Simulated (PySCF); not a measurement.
Here is a job for PySCF on the thiophene cation, with one C–H bond stretched well beyond its equilibrium length.
```python
from pyscf import gto, scf, dft

mol = gto.M(
    atom='''
C     0.370399   -1.391271    0.160369
C    -1.004495   -1.070424    0.213372
C    -1.230568    0.253898    0.051892
S     0.313475    1.156049   -0.176609
C     1.182588   -0.261496   -0.047527
H     0.764030   -2.390015    0.266578
H    -2.012450   -2.021928    0.411068
H    -2.164057    0.787291    0.045643
H     2.256731   -0.275940   -0.120553
''',
    basis='sto-3g',
    charge=1,
    spin=1,
    verbose=4,
)

mf = dft.UKS(mol)
mf.xc = 'pbe'
mf.kernel()
mf.analyze()
```

Question: What does this run give for the nuclear repulsion energy, total energy, HOMO energy, <S^2>?

Answer: 
| Quantity | Value |
|---|---|
| nuclear repulsion energy | 200.3108 Eh |
| total energy | -546.0468 Eh |
| HOMO energy (beta spin, the higher of the two channels) | -11.29 eV |
| <S^2> | 0.759 |

These values belong to the state on which the SCF converged, which isn't shown to be the lowest.
